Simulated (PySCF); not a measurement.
Al(OH)3(NH3) (AlH6NO3), SMILES N.[OH][Al]([OH])[OH] (of its parts, which are bonded in the computed structure), neutral, multiplicity 1. Atoms are numbered in the order given.

```xyz
11

Al     0.0000     0.0000     0.2435
O     -0.5327     1.6273     0.5119
H     -1.2525     1.8208     1.1181
O      1.6757    -0.3523     0.5119
H      2.2030     0.1743     1.1181
O     -1.1430    -1.2750     0.5119
H     -0.9506    -1.9950     1.1181
N      0.0000     0.0000    -1.7769
H      0.9425    -0.1915    -2.1225
H     -0.3054     0.9120    -2.1225
H     -0.6371    -0.7204    -2.1225
```

Coordinates come from a B3LYP-D3(BJ)/def2-SVP optimisation. The structure was generated by enumeration; whether it is a known compound was not checked. One conformer was computed; it need not be the lowest.

Level of theory: IEF-PCM-M06-2X/def2-SVP run with PySCF.

The values are the electrostatic part of the solvation free energy, E(continuum) − E(gas) at the gas-phase geometry, in a cavity of scaled van der Waals radii (PySCF's table); cavitation and dispersion terms are not included. A continuum can't describe solvent molecules that bind to the metal. In vacuum the orbital gap is 10.45 eV. The dipole moment in vacuum is 2.80 D.

```csv
solvent,ε,ΔG(elec) (kcal/mol),dipole (D),gap (eV)
water,78.36,-17.5,3.08,11.00
dimethylsulfoxide,46.83,-17.3,3.08,11.00
diethylether,4.24,-12.3,3.02,10.90
```
